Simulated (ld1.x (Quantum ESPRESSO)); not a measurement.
**Mn (Z = 25): PAW pseudisation with PBE, fully relativistic reference atom.**

* Element: manganese (Mn)
* Generator: ld1.x (Quantum ESPRESSO) 7.5
* Type: PAW
* Functional: PBE
* Relativity: fully relativistic
* Frozen core: [Ar]
* Valence charge: 7
* Reference configuration: 3d5 4s0.5 4p0 (charge +1.5)
* Partial waves: 4s (bound): rcut 1.65, rcutus 1.80 bohr; 4s channel at 0.5 Ry: rcut 1.65, rcutus 1.80 bohr; 4p (bound, empty): rcut 2.20, rcutus 3.00 bohr; 4p channel at -0.3 Ry: rcut 2.20, rcutus 3.00 bohr; 3d (bound): rcut 1.85, rcutus 2.20 bohr; 3d channel at -0.9 Ry: rcut 1.85, rcutus 2.20 bohr
* Local potential: all-electron potential smoothed inside 2.30 bohr (lloc = -1)
* Core correction: a·sin(br)/r model core, default radius (ld1.x builds one for every PAW set, though the input has nlcc=.false.)
* Augmentation charge: PSQ, inside the norm-conserving radii

Open shells are filled in proportion to 2j + 1 (rel_dist='average').

All-electron outer shells of the reference configuration (PBE, scalar-relativistic, ld1.x):

```
shell  level (eV)  outermost node (bohr)  outermost maximum (bohr)
   3p      -67.47                   0.31                      0.75
   3d      -19.47                      –                      0.76
   4s      -15.57                   1.05                      2.32
   4p      -10.47                   1.14                      2.80
```

Q: Does the generator finish with these settings?

A: No. ld1.x (Quantum ESPRESSO) 7.5 stopped with "run_pseudo: Errors in PS-KS equation": the pseudo-atom solver did not find the valence states with the expected number of nodes, which is the usual sign of a ghost state. Before that it printed "Warning: n=1, l=0 expected 0 nodes, found 1".

Timing: the run behind this lasted 1 s of wall time on one thread (processor not recorded).
